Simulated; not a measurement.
Gas-phase electronic energies from the program, PBE0-D4/def2-TZVP geometries. CCSD(T)/CBS adds triple-zeta CCSD(T) − MP2 to the extrapolated MP2 energy (def2 sets, frozen cores). This one scheme is used for every species. DFT in def2-TZVPP. B3LYP here is the variant with VWN-RPA as its local correlation; programs differ in this. Elements past krypton have def2 core potentials. For Te outer-core shells are correlated without core-valence functions, which leaves a few kJ/mol of doubt a bond. Each species was taken in one conformer, which may not be the lowest.

`O[Si](O)(O)[TeH]` + `C#CC` → `C#CC[TeH]` + `O[SiH](O)O`  (formal exchange of groups at a Te–Si bond)

`O[Si](O)(O)[TeH]`:

Z-matrix (Å, degrees):
```
Si
O 1 1.636
O 1 1.629 2 114.7
O 1 1.631 2 107.0 3 117.5
Te 1 2.488 2 105.9 3 -119.1
H 2 0.959 1 117.2 3 59.7
H 3 0.960 1 116.1 2 94.8
H 4 0.958 1 117.8 2 56.5
H 5 1.656 1 91.5 2 165.7
```

`C#CC`:

```xyz
7

C    -1.680   -0.210   -0.157
C    -0.494   -0.062   -0.046
C     0.938    0.117    0.088
H    -2.731   -0.341   -0.255
H     1.476   -0.760   -0.281
H     1.277    0.986   -0.482
H     1.215    0.269    1.133
```

`C#CC[TeH]`:

Cartesian coordinates in Å:
```
C 0.180 2.054 -0.655
C 0.045 0.995 -0.104
C -0.109 -0.290 0.522
Te 0.145 -1.835 -0.984
H 0.297 2.998 -1.132
H 0.645 -0.454 1.290
H -1.104 -0.410 0.949
H -0.099 -3.057 0.114
```

`O[SiH](O)O`:

```xyz
8

O     0.270   -0.654    1.481
Si   -0.231   -0.253   -0.017
O     0.981    0.095   -1.068
O    -1.123    1.113    0.067
H     0.618    0.047    2.035
H    -0.996   -1.428   -0.478
H     1.568   -0.616   -1.327
H    -1.086    1.696   -0.693
```

| level | ΔE (kcal/mol) | difference from CCSD(T)/CBS |
| --- | --- | --- |
| PBE-D4 | 24.1 | 1.5 |
| r2SCAN-D4 | 24.5 | 1.9 |
| PBE0-D4 | 24.9 | 2.3 |
| B3LYP-D4 | 22.9 | 0.3 |
| ωB97X-V | 23.7 | 1.1 |
| ωB97M-V | 23.8 | 1.2 |
| B2PLYP | 22.1 | -0.5 |
| PBE | 23.6 | 1.0 |
| r2SCAN | 24.4 | 1.8 |
| PBE0 | 24.4 | 1.8 |
| B3LYP | 22.0 | -0.6 |
| HF/def2-TZVPP | 23.0 | 0.4 |
| MP2/def2-TZVPP | 22.0 | -0.6 |
| SCS-MP2/def2-TZVPP | 20.9 | -1.7 |
| CCSD/def2-TZVPP | 21.9 | -0.7 |
| CCSD(T)/def2-TZVPP | 21.7 | -0.9 |
| HF/def2-QZVPP | 22.8 | 0.2 |
| MP2/def2-QZVPP | 22.5 | -0.1 |
| SCS-MP2/def2-QZVPP | 21.4 | -1.2 |
| HF/CBS(def2) | 22.8 | 0.2 |
| MP2/CBS(def2) | 22.9 | 0.3 |
| CCSD/CBS(def2) | 22.8 | 0.2 |
| CCSD(T)/CBS | 22.6 | 0 |

Largest T1 diagnostic among the species: 0.012.

In def2-TZVPP, CCSD(T) changes the Hartree–Fock value by −1.3 kcal/mol (the triples alone add −0.2 kcal/mol) and MP2 changes it by −1.0 kcal/mol. The D4 term adds +0.8 kcal/mol with B3LYP and +0.5 kcal/mol with PBE0; it sums over pairs of atoms, weighted by their polarisabilities, and B3LYP, whose exchange is more repulsive, gets the larger term.

CCSD(T)/CBS has its own doubt, a few kJ/mol and more with outer-core shells, so smaller differences from it don't rank the levels.

Wall-clock times of runs on species here (7 to 9 atoms): PBE-D4/def2-TZVPP single point (4 runs), 0.7 to 3.4 s each on 2 to 4 threads; r2SCAN-D4/def2-TZVPP single point (4 runs), 1.4 to 6 s each on 2 to 4 threads; B97M-V/def2-TZVPP single point (3 runs), 2.2 to 10 s each on 2 to 4 threads; wB97M-V/def2-TZVPP single point (4 runs), 2.6 to 15 s each on 2 to 4 threads; PBE0-D4/def2-TZVP relaxation (4 runs), 4.9 to 29 s each on 2 to 4 threads, plus one NVIDIA H100 GPU for one of the runs; PBE0-D4/def2-TZVP vibrational analysis (3 runs), 21 s to 1.9 min each on 2 to 4 threads. They ran on various AMD EPYC and Arm Neoverse processors (where recorded). Some hosts and some GPUs were shared with other jobs. The program was a development build.
